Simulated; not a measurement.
Question: Fr II, configuration [Xe] 4f14 5d10 6s1 6p6 7s1 (not the ground configuration). Calculated with a radial shooting solver on a logarithmic mesh with Libxc functionals: Dirac Kohn-Sham, BLYP, spin-unpolarised, spherical densities, finite nucleus; Fermi nuclear charge, rms radius 5.6951 fm. Some entries of the table are withheld. Estimate them.

| orbital | occ. | eigenvalue (eV) | <1/r> (bohr^-1) | r(max) (bohr) |
|---|---|---|---|---|
| 1s1/2 | 2 | -101120.8 | 111.3 | 0.008954 |
| 2s1/2 | 2 | -18491.23 | 27.82 | 0.05277 |
| 2p1/2 | 2 | -17810.66 | 27.79 | 0.03815 |
| 2p3/2 | 4 | -14901.14 | 21.37 | 0.04646 |
| 3s1/2 | 2 | -4568.602 | 10.17 | 0.1486 |
| 3p1/2 | 2 | -4256.942 | 10.09 | 0.1380 |
| 3p3/2 | 4 | -3596.797 | 8.398 | 0.1546 |
| 3d3/2 | 4 | (1) | 8.301 | 0.1194 |
| 3d5/2 | 6 | (2) | 7.941 | 0.1239 |
| 4s1/2 | 2 | -1113.124 | 4.345 | 0.3322 |
| 4p1/2 | 2 | -974.7227 | 4.237 | 0.3287 |
| 4p3/2 | 4 | -807.6919 | 3.654 | 0.3617 |
| 4d3/2 | 4 | -583.1129 | 3.467 | 0.3508 |
| 4d5/2 | 6 | -552.0330 | 3.340 | 0.3606 |
| 4f5/2 | 6 | -258.4143 | 3.044 | 0.3121 |
| 4f7/2 | 8 | -250.7926 | 2.996 | 0.3164 |
| 5s1/2 | 2 | -231.6068 | 1.875 | 0.7049 |
| 5p1/2 | 2 | -180.6745 | 1.760 | 0.7309 |
| 5p3/2 | 4 | -144.7926 | 1.547 | 0.8041 |
| 5d3/2 | 4 | -71.0698 | (3) | 0.8927 |
| 5d5/2 | 6 | -66.0675 | (4) | 0.9187 |
| 6s1/2 | 1 | -37.9612 | 0.7578 | 1.568 |
| 6p1/2 | 2 | -24.7436 | (5) | 1.747 |
| 6p3/2 | 4 | -19.6448 | (6) | 1.956 |
| 7s1/2 | 1 | -7.5283 | 0.2862 | 3.926 |
| 6d3/2 | 0 | -6.1578 | 0.3503 | 2.898 |
| 6d5/2 | 0 | -5.8562 | 0.3361 | 3.020 |
| 7p1/2 | 0 | (7) | 0.2321 | 4.792 |
| 7p3/2 | 0 | (8) | 0.2098 | 5.339 |

Answer: 
(1) 3d3/2 eigenvalue (eV): -3088.326
(2) 3d5/2 eigenvalue (eV): -2950.732
(3) 5d3/2 <1/r> (bohr^-1): 1.304
(4) 5d5/2 <1/r> (bohr^-1): 1.258
(5) 6p1/2 <1/r> (bohr^-1): 0.6558
(6) 6p3/2 <1/r> (bohr^-1): 0.5729
(7) 7p1/2 eigenvalue (eV): -5.0277
(8) 7p3/2 eigenvalue (eV): -4.4024

Run time: the run behind this took 0.21 s (wall time) on one thread (processor not recorded).
